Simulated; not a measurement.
Species: Ce3+. Configuration: [Xe] 4f1 (the NIST ground configuration). Method: Dirac Kohn-Sham, PW91, spin-unpolarised, spherical densities, point nucleus; open shells fill j = l - 1/2 first; computed with a radial shooting solver on a logarithmic mesh with Libxc functionals.

Normalised radial functions P(r) = r R(r) (large component), r in bohr:

r           4p3/2    4d5/2
0.001772   0.0036   0.0000
0.002364   0.0062   0.0000
0.003153   0.0106   0.0001
0.004239   0.0183   0.0002
0.005653   0.0309   0.0006
0.00754    0.0513   0.0013
0.01006    0.0836   0.0028
0.01341    0.1329   0.0062
0.01789    0.2040   0.0135
0.02386    0.2985   0.0285
0.03182    0.4088   0.0579
0.04245    0.5079   0.1125
0.05661    0.5419   0.2054
0.07551    0.4347   0.3463
0.1015     0.1168   0.5291
0.1354    -0.3486   0.6867
0.1806    -0.7434   0.7094
0.2409    -0.7272   0.4644
0.3213    -0.1222  -0.0858
0.4285     0.7866  -0.7651
0.5715     1.3706  -1.2275
0.7622     1.2577  -1.2210
1.017      0.7207  -0.8405
1.356      0.2588  -0.4041
1.823      0.0518  -0.1249
2.431      0.0055  -0.0239
3.243      0.0002  -0.0024
4.325      0.0000  -0.0001
5.769      0.0000  0.0000
7.694      0.0000  0.0000

4p3/2: eigenvalue -228.67 eV, 2 radial nodes at r = 0.110, 0.335 bohr, <r> = 0.683 bohr, 90 % of the charge inside 0.994 bohr. 4d5/2: eigenvalue -132.53 eV, 1 radial node at r = 0.309 bohr, <r> = 0.748 bohr, 90 % of the charge inside 1.12 bohr.

Timing: the calculation behind this took 0.16 s (wall time) on one thread (processor not recorded).
